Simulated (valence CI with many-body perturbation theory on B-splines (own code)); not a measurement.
Results of a calculation; reference values are marked as such.
Sg⁶⁶⁺: what each term of the Hamiltonian does

Level of theory: configuration interaction combined with many-body perturbation theory (CI+MBPT): four valence electrons over a frozen Dirac-Fock core [Kr], radial functions for each j: 9 s, 9 p, 10 d, 8 f, 5 g, 3 h, 1 i, with the one-electron correlation potential Σ1, the two-electron term Σ2, the three-electron term Σ3, Breit, model QED; selected CI, second order for the rest (own B-spline code, finite nucleus).

The last digits are not significant, and no measured levels were compared; by estimate large intervals hold to a few tenths of a per cent, small ones and those within an open d or f shell to about a per cent. The list stops below the first excitations out of the core. Only levels of the ground parity were solved; by the run's estimate the other parity begins above the list, which can be wrong where configurations are misplaced.

Each rung adds one term. CI alone is the Dirac-Coulomb CI over the frozen core; QED comes last and gives the full result, which names the levels. Energies are above (4d3/2^4) J=0 on the same rung, in cm⁻¹.

Levels are named by their leading jj configuration (3d3/2^4 stands for four electrons in 3d with j = 3/2), which in mixed levels can hold well under half, so a name can repeat and another be missing.

```
              Level  CI alone     + Σ1     + Σ2     + Σ3  + Breit     Full
(4d3/2^3 4d5/2) J=1    928812   930946   932992   933543   918768   920855
(4d3/2^3 4d5/2) J=4   1003120  1005280  1003990  1003690   984240   986330
(4d3/2^3 4d5/2) J=2   1020450  1022600  1021990  1021900  1005150  1007250
(4d3/2^3 4d5/2) J=3   1036690  1038860  1037120  1036720  1019580  1021670
```

Q: How does the ionisation energy move along the ladder, and which term matters most?

A: CI alone 4752.4, + Σ1 4755.7, + Σ2 4758.8, + Σ3 4758.7, + Breit 4753.5, + QED 4753.8 eV. The largest step is Breit, -5.3 eV. NIST lists 4750 ± 40 eV (theoretical).

Run time: the run behind this took 2.4 min of wall time on one thread of Intel Xeon Platinum 8259CL (Skylake/Cascade Lake). The host was shared with other jobs.
